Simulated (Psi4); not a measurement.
CH3Cl, charge +1, doublet, at a GFN2-xTB geometry (a state made from the parent by changing its charge; the spin is typed, not shown lowest); CCSD/def2-SV(P) in Psi4.

A correct input:

Input for Psi4:
```
memory 2 GB

molecule mol {
1 2
  C    -0.001316    0.045233   -1.082383
  Cl    0.000779   -0.026766    0.640490
  H    -0.032116    1.094163   -1.421473
  H     0.908733   -0.428975   -1.486269
  H    -0.881960   -0.481562   -1.486289
}

set basis def2-sv(p)
set reference uhf

energy('ccsd')
print_variables()
```

It converges to -498.82513 Eh.

Edit:
```diff
 set reference uhf
+set maxiter 2
```

Problem. What does the program do after this edit?

Solution. maxiter is too small. The run doesn't converge: `Could not converge SCF iterations in 2 iterations.`.

Edit:
```diff
-energy('ccsd')
+energy('cccsd')
 print_variables()
```

Problem. What happens when this is run?

Solution. The method is misspelt. The program stops before any SCF cycle: `psi4.driver.p4util.exceptions.MissingMethodError: Method=cccsd is not available for any derivative level. Did you mean? lccd ccd ccsd bccd cisd qcisd lccsd c4-ccsd`.

Edit:
```diff
 1 2
-  C    -0.001316    0.045233   -1.082383
-  Cl    0.000779   -0.026766    0.640490
-  H    -0.032116    1.094163   -1.421473
-  H     0.908733   -0.428975   -1.486269
-  H    -0.881960   -0.481562   -1.486289
+C    -0.00131604    0.04523262   -1.08238306
+Cl   -0.00100182    0.03443283   -0.82395210
+H    -0.03211593    1.09416315   -1.42147319
+H     0.90873300   -0.42897516   -1.48626886
+H    -0.88195964   -0.48156210   -1.48628921
 }
```

Problem. What happens when this is run?

Solution. Atom 2 was placed far too close to atom 1. The run ends without an error, but with the wrong result: -438.32274 Eh against -498.82513 Eh for the correct input (60.50 Eh). Signs: nuclear repulsion 240.38 Eh in place of 52.32 Eh; <S^2> 0.90 in place of 0.76.

Edit:
```diff
 molecule mol {
-1 2
+1 4
```

Problem. What happens when this is run?

Solution. The multiplicity was typed as 4. The run ends without an error, but with the wrong result: -498.52280 Eh against -498.82513 Eh for the correct input (189.7 kcal/mol). Signs: <S^2> 3.76 in place of 0.76.
